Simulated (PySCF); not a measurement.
Choosing a molecule for a target property.

Each SMILES stands for a single optimised conformer of the isolated species, non-relativistic unless stated. Electronic properties by PySCF.

Dipoles, sizes and rotational constants follow the conformer. The torsions of the flexible species, by atom-mapped SMILES:
- `[CH3:1][CH2:2][S:3][CH2:4][C:5]([F:6])([F:7])[F:8]`: C1–C2–S3–C4 56°, C2–S3–C4–C5 69°, S3–C4–C5–F6 55°
- `[CH3:1][CH2:2][O:3][Si@@:4]([PH2:5])([PH3+:6])[NH:7][CH3:8]`: C1–C2–O3–Si4 64°, C2–O3–Si4–P5 56°, O3–Si4–N7–C8 154°, H–P5–Si4–O3 149°, H–P5–Si4–O3 54°
- `[CH:1]#[C:2][C:3](=[O:4])[OH:5]`: H–O5–C3–C2 180°
- `[OH:1][SiH:2]1[NH:3][SiH2:4][NH:5]1`: H–O1–Si2–N3 50°

The conformers of `C[C@@H](F)C[SiH]1O[SiH2]O[SiH2]O1` aren't listed.

Question: Wanted: electronic spatial extent ⟨r²⟩ about the centre of nuclear charge above 1000 bohr² (CAM-B3LYP/def2-SVPD) and HOMO energy below -9 eV (CAM-B3LYP/def2-SVPD), at PBE0-D3(BJ)/def2-SVP geometries. Which candidate meets both?
A. `CCSCC(F)(F)F`
B. `C#CC(=O)O`
C. `ClC=C(Cl)Cl`
D. `CCO[Si@@](P)([PH3+])NC`
E. `C/C=C/F`

Answer: D. Computed values:
```csv
species,electronic spatial extent ⟨r²⟩ about the centre of nuclear charge,HOMO energy
C/C=C/F,343 bohr²,-8.62 eV
C#CC(=O)O,379 bohr²,-9.98 eV
ClC=C(Cl)Cl,916 bohr²,-8.75 eV
CCSCC(F)(F)F,1221 bohr²,-8.26 eV
CCO[Si@@](P)([PH3+])NC,1941 bohr²,-12.61 eV
```

Question: Wanted: HOMO–LUMO gap below 9.6 eV (CAM-B3LYP/def2-SVPD) and vertical ionisation energy below 9.7 eV (ΔSCF CAM-B3LYP/def2-SVPD), at PBE0-D3(BJ)/def2-SVP geometries. Which candidate meets both?
A. `ClC=C(Cl)Cl`
B. `C/C=C/F`
C. `C[C@@H](F)C[SiH]1O[SiH2]O[SiH2]O1`
D. `CCO[Si@@](P)([PH3+])NC`

Answer: A. Computed values:
```
                          species  HOMO–LUMO gap  vertical ionisation energy
                      ClC=C(Cl)Cl        8.85 eV                     9.61 eV
           CCO[Si@@](P)([PH3+])NC        9.02 eV                    13.19 eV
                          C/C=C/F       10.14 eV                     9.73 eV
C[C@@H](F)C[SiH]1O[SiH2]O[SiH2]O1       10.52 eV                    10.25 eV
```

Question: Wanted: dipole moment between 1.5 D and 2 D (CAM-B3LYP/def2-SVPD) and static isotropic polarisability below 67 au (CAM-B3LYP/def2-SVPD), at PBE0-D3(BJ)/def2-SVP geometries. Which candidate meets both?
A. `ClC=C(Cl)Cl`
B. `[SiH]1(O)N[SiH2]N1`
C. `C/C=C/F`
D. `CCSCC(F)(F)F`

Answer: C. Computed values:
```csv
species,dipole moment,static isotropic polarisability
ClC=C(Cl)Cl,0.91 D,67.6 au
[SiH]1(O)N[SiH2]N1,1.28 D,65.6 au
C/C=C/F,1.79 D,39.7 au
CCSCC(F)(F)F,2.12 D,72.4 au
```

Question: Wanted: smallest rotational constant below 2.6 GHz (PBE0-D3(BJ)/def2-SVP) and lowest triplet excitation (Tamm–Dancoff) below 4.4 eV (TDA CAM-B3LYP/def2-SVPD), at PBE0-D3(BJ)/def2-SVP geometries. Which candidate meets both?
A. `C#CC(=O)O`
B. `CCO[Si@@](P)([PH3+])NC`
C. `ClC=C(Cl)Cl`
D. `C/C=C/F`
E. `O[SiH]1N[SiH2]N1`

Answer: C. Computed values:
| species | smallest rotational constant | lowest triplet excitation (Tamm–Dancoff) |
| --- | --- | --- |
| CCO[Si@@](P)([PH3+])NC | 0.742 GHz | 5.22 eV |
| ClC=C(Cl)Cl | 1.100 GHz | 3.66 eV |
| O[SiH]1N[SiH2]N1 | 2.069 GHz | 5.96 eV |
| C#CC(=O)O | 3.086 GHz | 4.54 eV |
| C/C=C/F | 3.642 GHz | 4.32 eV |

Wall times with 6 to 22 atoms in the input: PBE0-D3(BJ)/def2-SVP geometry optimisation (5 runs), 12 s to 1.9 min each; TDDFT CAM-B3LYP/def2-SVPD (7 runs), 11 s to 9.6 min each. They ran on one thread of Arm Neoverse V1 or Intel Xeon at 2.8 GHz (where recorded). The times give a sense of scale, and aren't a controlled comparison. Some hosts were shared with other jobs, which can slow a run.
